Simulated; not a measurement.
An input meant for SnH2MeI (CH₅ISn) (charge 0, singlet).

```yaml
crystal:
  periodic: [false, false, false]
  atoms:
    - {symbol: Sn, position_ang: [0.561189, -0.662246, 0.402354]}
    - {symbol: H, position_ang: [0.524175, -0.764031, 2.111161]}
    - {symbol: H, position_ang: [2.161945, -0.779027, -0.194125]}
    - {symbol: C, position_ang: [-0.488518, 1.045346, -0.353623]}
    - {symbol: H, position_ang: [-0.026357, 1.967042, 0.028654]}
    - {symbol: H, position_ang: [-1.537051, 0.999902, -0.030109]}
    - {symbol: H, position_ang: [-0.447147, 1.042534, -1.451083]}
    - {symbol: I, position_ang: [-0.748236, -2.849519, -0.513229]}
basis:
  gaussian: {orbitals: def2-TZVP, final_grid: {core_spheres: 5, valence_spheres: 4, degree: 11}, nuclear_model: gaussian}
total_charge: 3
magnetization: {spin_polarized: true, initial_magnetization: 1}
hamiltonian: {xc: {name: BHLYP}}
output: {forces: true}
```

```sh
$ dft run in.yaml --threads 4 --pin off --events-out ev --progress --plain --max-ram 3916MiB
```

Output, abridged:

```
Functional definition: BHLYP
1391 factors; their error is unknown
mean field evaluation 1: about -14977.0714 eV, gradient 6.6e1 eV
mean field evaluation 2: about -14831.0288 eV, gradient 1.2e2 eV
mean field evaluation 4: about -14992.2737 eV, gradient 3.1e1 eV
mean field evaluation 8: about -15000.7657 eV, gradient 4.4e0 eV
mean field evaluation 16: about -15001.5098 eV, gradient 1.7e0 eV
mean field evaluation 32: about -14918.5153 eV, gradient 9.3e1 eV
mean field evaluation 64: about -15002.4699 eV, gradient 3.4e-3 eV
mean field evaluation 96: about -15002.4340 eV, gradient 9.2e-2 eV
mean field evaluation 128: about -15002.3134 eV, gradient 6.8e0 eV
mean field evaluation 160: about -15002.7636 eV, gradient 7.4e-1 eV
mean field -15003.13758420 eV, -551.3551367275 hartree, gradient 6.7e-6 eV, S^2 1.695323; 10 other end points of the search recorded, 0 dependent functions left out
reference -15003.13771965 eV, -551.3551417050 hartree; 28, 27 occupied and 133, 134 virtual orbitals, 1391 factors
Total energy: -15003.13771965 eV, -551.3551417050 hartree
Atom 0 at     0.561189    -0.662246     0.402354 Å, force     2.978445     0.515251     2.110515 eV/Å
Atom 1 at     0.524175    -0.764031     2.111161 Å, force    -0.668839     0.005018     0.160461 eV/Å
Atom 2 at     2.161945    -0.779027    -0.194125 Å, force    -0.069042    -0.000138    -0.681090 eV/Å
Atom 3 at    -0.488518     1.045346    -0.353623 Å, force    -2.617849     3.899376    -1.929601 eV/Å
Atom 4 at    -0.026357     1.967042     0.028654 Å, force     0.654384    -0.555828     0.500073 eV/Å
Atom 5 at    -1.537051     0.999902    -0.030109 Å, force     0.208429    -0.763552     0.712906 eV/Å
Atom 6 at    -0.447147     1.042534    -1.451083 Å, force     0.753716    -0.750793    -0.009454 eV/Å
Atom 7 at    -0.748236    -2.849519    -0.513229 Å, force    -1.239244    -2.349335    -0.863811 eV/Å
Dipole moment:    -0.191995     0.844293    -0.141596 e Å
```

(1) Something in this input is off. What?

Results:

(1) The charge is far from what the species holds (3 typed, 0 meant). The calculation finished and met its thresholds. The result belongs to that input, not to the species as meant. The charge 3 doublet is spin-contaminated (final ⟨S²⟩ up to 1.70, 0.75 for a pure state).

Cost: the calculation behind this (8 atoms in its input) took 25 s of wall time on 4 threads of Arm Neoverse V2. The host was shared with other jobs. The program was a development build.
